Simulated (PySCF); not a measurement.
## Gas-phase acidity (ΔG): calculation against experiment

Energies: ωB97X-D3(BJ)/ma-def2-TZVP (PySCF, density fitting, integration grid level 2) on PBE0-D3(BJ)/ma-def2-SVP structures. The prefix ma- adds one diffuse s and one diffuse p function on all atoms but H. ωB97X-D3(BJ) is ωB97X-V with D3(BJ) in place of VV10. Zero-point and thermal terms (298.15 K, 1 bar) come from unscaled PBE0-D3(BJ)/ma-def2-SVP harmonic frequencies, with soft modes damped to free rotors in the entropy.

```
                                         molecule  computed / kJ/mol  measured / kJ/mol  difference
                 1H-phosphole, c1cc[pH]c1 (C4H5P)               1401               1385          16
cyclopropanecarboxylic acid, O=C(O)C1CC1 (C4H6O2)               1417               1418          -1
                  trimethylborane, CB(C)C (C3H9B)               1556               1502          54
                  3-pentanone, CCC(=O)CC (C5H10O)               1524               1512          12
                         acetone, CC(C)=O (C3H6O)               1532               1515          17
                   allyl bromide, C=CCBr (C3H5Br)               1560               1540          20
                     hydrogen peroxide, OO (H2O2)               1545               1544           1
                N-methylmethanimine, C=NC (C2H5N)               1608               1582          26
                      pyrazine, c1cnccn1 (C4H4N2)               1619               1603          16
                       cyclobutane, C1CCC1 (C4H8)               1718               1714           4
```

Measured values: NIST Chemistry WebBook, evaluated or the median of agreeing entries. Evaluated proton affinities, basicities and acidities carry uncertainties of about 8 kJ/mol, some more. Mean signed difference 16.5 kJ/mol, mean absolute 16.7 kJ/mol, over these rows.

trimethylborane, N-methylmethanimine: the gap is larger than usual, and may come from another state, site, conformer or species, from the functional or basis, or from an outlying measurement.

Question: What do calculation and experiment give for vinyl fluoride, `C=CF` (C2H3F)?

Answer: Computed 1609 kJ/mol, measured 1586 kJ/mol.

Run times: 11 timed runs behind this (inputs of 4 to 16 atoms) took 26 s to 22 min of wall time each (median 5.6 min), on one thread of various AMD EPYC and Arm Neoverse processors. The hosts were shared, so the times are rough.
